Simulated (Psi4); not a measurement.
Cl$_{2}$Ge, charge +1, doublet, geometry from GFN2-xTB (a state made from the parent by changing its charge; the spin is typed, not shown lowest). Base run: BLYP/STO-3G in Psi4.

The Psi4 input:
```
memory 2 GB

molecule {
1 2
Ge   -0.00024667   -0.00711576    0.53700100
Cl    1.14203502    1.43906514   -0.48590803
Cl   -1.14157070   -1.42567077   -0.52491738
}

set {
  basis sto-3g
  reference uks
}

energy('blyp')
print_variables()
```

Variants of this job, named by their change:

```tsv
change	ΔE vs base (kcal/mol)	<S^2>	SCF cycles
base	0.000	0.752	9
charge = 2; multiplicity = 3	392.7	2.001	12
charge = 0; multiplicity = 1	-166.6	0.000	9
charge = 1; multiplicity = 4	(withheld)	(withheld)	14
charge = 3; multiplicity = 2	936.7	0.777	12
charge = 1; multiplicity = 6	257.1	8.750	29
charge = 2; multiplicity = 1	(withheld)	0.000	12
```

Q: Complete the blanks.

A: 
- charge = 1; multiplicity = 4, ΔE vs base (kcal/mol): 90.5
- charge = 1; multiplicity = 4, <S^2>: 3.751
- charge = 2; multiplicity = 1, ΔE vs base (kcal/mol): 367.3

Open shells are given as the SCF converged; they aren't shown to be the lowest states, and a large step between rows can be another state.

All states are at the same geometry, so the differences are vertical. Another spin state of an ion may lie lower. Anions depend strongly on diffuse functions, and one that lies above the neutral species isn't bound at this level. A row whose <S^2> is well above S(S+1) is a mixture of spin states.
